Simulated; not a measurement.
Q: The mean radii <r> (bohr) of the occupied orbitals of an atom or ion are listed with their occupations. Calculated with a radial shooting solver on a logarithmic mesh with Libxc functionals: scalar-relativistic Kohn-Sham, PBE, spin-polarised, spherical densities, finite nucleus; Fermi nuclear charge, rms radius of each element as measured or else 0.836 A^(1/3) + 0.57 fm.

| orbital | occ. | <r> |
|---|---|---|
| 1s up | 1 | 0.01181 |
| 1s down | 1 | 0.01181 |
| 2s up | 1 | 0.04950 |
| 2s down | 1 | 0.04950 |
| 2p up | 3 | 0.04751 |
| 2p down | 3 | 0.04751 |
| 3s up | 1 | 0.1281 |
| 3s down | 1 | 0.1281 |
| 3p up | 3 | 0.1346 |
| 3p down | 3 | 0.1346 |
| 3d up | 5 | 0.1231 |
| 3d down | 5 | 0.1231 |
| 4s up | 1 | 0.2748 |
| 4s down | 1 | 0.2748 |
| 4p up | 3 | 0.3003 |
| 4p down | 3 | 0.3003 |
| 4d up | 5 | 0.3102 |
| 4d down | 5 | 0.3102 |
| 4f up | 7 | 0.2995 |
| 4f down | 7 | 0.2995 |
| 5s up | 1 | 0.5562 |
| 5s down | 1 | 0.5560 |
| 5p up | 3 | 0.6322 |
| 5p down | 3 | 0.6319 |
| 5d up | 5 | 0.7295 |
| 5d down | 5 | 0.7293 |
| 6s up | 1 | 1.229 |
| 6s down | 1 | 1.230 |
| 6p up | 3 | 1.583 |
| 6p down | 3 | 1.581 |
| 5f up | 7 | 1.084 |
| 5f down | 6 | 1.084 |
| 7s up | 1 | 3.438 |

Name the element and its charge. Open shells, if any, are filled with parallel spins first.

A: Z = 101, mendelevium, charge +1: Md+ in [Rn] 5f13 7s1. The 1s radius gives Z: for a bare nucleus <r> = (2 gamma + 1)/(2Z) with gamma = sqrt(1 - (Z/c)^2), 0.01164 bohr for Z = 101, and screening makes it slightly larger (0.01181 here). The occupations add up to 100, and the charge is Z minus that.

Time and hardware: the run behind this took 0.53 s (wall time) on one thread (processor not recorded).
